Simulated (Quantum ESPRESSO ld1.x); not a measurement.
The numbers below are computed, except where a source is named.
Species: Md2.25+. Configuration: [Rn] 5f10.75 6d2 (fractional occupations, a model configuration).

Level of theory: scalar-relativistic Kohn-Sham, PBEsol, spin-unpolarised, spherical densities, point nucleus (ld1.x of Quantum ESPRESSO 7.5).

Energy parts (hartree):
total: -35643.967
kinetic: 44076.249
electron-nucleus: -92142.692
Hartree: 12974.576
exchange-correlation: -552.100

Orbitals (lengths in bohr, moments of r in powers of bohr; r(max) is where P^2 peaks):
1s: occ. 2; eigenvalue (hartree) -5390.29; <r^4> 1.159e-07; r(max) 0.006743
2s: occ. 2; eigenvalue (hartree) -1046.73; <r^4> 0.00001512; r(max) 0.04144
2p: occ. 6; eigenvalue (hartree) -835.039; <r^4> 0.00001548; r(max) 0.03660
3s: occ. 2; eigenvalue (hartree) -272.663; <r^4> 0.0005328; r(max) 0.1182
3p: occ. 6; eigenvalue (hartree) -215.219; <r^4> 0.0006942; r(max) 0.1237
3d: occ. 10; eigenvalue (hartree) -172.987; <r^4> 0.0005443; r(max) 0.1016
4s: occ. 2; eigenvalue (hartree) -73.8601; <r^4> 0.01029; r(max) 0.2622
4p: occ. 6; eigenvalue (hartree) -55.2042; <r^4> 0.01519; r(max) 0.2855
4d: occ. 10; eigenvalue (hartree) -39.1153; <r^4> 0.01861; r(max) 0.2880
4f: occ. 14; eigenvalue (hartree) -22.9469; <r^4> 0.01866; r(max) 0.2457
5s: occ. 2; eigenvalue (hartree) -17.8929; <r^4> 0.1647; r(max) 0.5321
5p: occ. 6; eigenvalue (hartree) -11.8827; <r^4> 0.2828; r(max) 0.5978
5d: occ. 10; eigenvalue (hartree) -6.32612; <r^4> 0.5327; r(max) 0.6649
6s: occ. 2; eigenvalue (hartree) -3.27089; <r^4> 3.696; r(max) 1.104
6p: occ. 6; eigenvalue (hartree) -1.82940; <r^4> 9.623; r(max) 1.339
5f: occ. 10.75; eigenvalue (hartree) -1.24279; <r^4> 2.857; r(max) 0.7928
6d: occ. 2; eigenvalue (hartree) -0.68487; <r^4> 60.30; r(max) 1.884

The highest occupied level is 6d at -18.636 eV. The density falls to 0.001 e/bohr^3 at r = 3.85 bohr.

The calculation behind this took 0.88 s of wall time on one thread of Intel Xeon at 2.6 GHz. The host was shared, so the time is rough.
